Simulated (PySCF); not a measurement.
CH8GeOSi.
SMILES: `CO[SiH2][GeH3]`

Torsions of this conformer, `[CH3:1][O:2][SiH2:3][GeH3:4]`: C1–O2–Si3–Ge4 -178°.

The closed-shell ground state was solved at several levels (PySCF, density fitting, gas phase). Geometry: PBE0-D3(BJ)/def2-SVP, one conformer, isolated molecule. Relativistic effects, spin–orbit coupling among them, are left out although an element past zinc is present.

```json
{"level": "PBE0/def2-SVPD", "basis functions": "169", "HOMO (eV)": "-8.09", "LUMO (eV)": "-0.15", "gap (eV)": "7.94", "dipole (D)": "1.12"}
{"level": "KT3/pcSseg-2", "basis functions": "290", "HOMO (eV)": "-6.83", "LUMO (eV)": "-1.06", "gap (eV)": "5.77", "dipole (D)": "1.03"}
```

Question: Estimate the row for PBE0/pcSseg-1, a basis of 139 functions; the other rows only guide the guess.

Answer: HOMO -8.12 eV, LUMO -0.02 eV, gap 8.10 eV, dipole 1.31 D.

Question: Over all these levels, which gives the widest orbital gap and which the narrowest?

Answer: PBE0/pcSseg-1 (global hybrid, 25 % exact exchange) has the widest, 8.10 eV, and KT3/pcSseg-2 (GGA) the narrowest, 5.77 eV. Functional and basis both differ between the two, so the spread mixes both effects.

Question: How far do the dipole and the HOMO energy spread over the levels?

Answer: The dipole runs from 1.03 to 1.31 D (mean 1.15 D) and the HOMO from -8.12 to -6.83 eV.

Wall time of the runs with 12 atoms in the input: PBE0/pcSseg-1 NMR shielding, 22 s; KT3/pcSseg-2 NMR shielding, 73 s; TDDFT PBE0/def2-SVPD, 3.2 min. They ran on one thread (processor not recorded). Each time covers all that its run computed.
